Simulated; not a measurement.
The numbers below are computed, except where a source is named.
The californium ion Cf2+, configuration [Rn] 5f10. Code: a radial shooting solver on a logarithmic mesh with Libxc functionals. Model: Dirac Kohn-Sham, SOGGA, spin-unpolarised, spherical densities, finite nucleus; open shells fill j = l - 1/2 first; Fermi nuclear charge, rms radius 5.84 fm (estimated from 0.836 A^(1/3) + 0.57 fm).

Spin-orbit splittings of the eigenvalues, e(l+1/2) - e(l-1/2), with zeta = 2 splitting/(2l+1) and mean radii in bohr:

shell  occ.  splitting (eV)  zeta (eV)  <r> j=l-1/2  <r> j=l+1/2
2p        6            5263       3509      0.04101      0.05209
3p        6            1233      821.7       0.1250       0.1448
3d       10           240.6      96.23       0.1244       0.1301
4p        6           331.6      221.0       0.2859       0.3241
4d       10           59.53      23.81       0.3183       0.3293
4f       14           16.31      4.661       0.3132       0.3185
5p        6           84.36      56.24       0.6089       0.6898
5d       10           12.52      5.010       0.7585       0.7866
5f       10           1.620     0.4628        1.167        1.210
6p        6           12.99      8.660        1.458        1.722
6d        0          0.7649     0.3060        2.605        2.740
7p        0           1.585      1.056        3.941        4.489

Run time: the run behind this took 0.21 s of wall time on one thread of Arm Neoverse V2. The host was shared, so the time is rough.
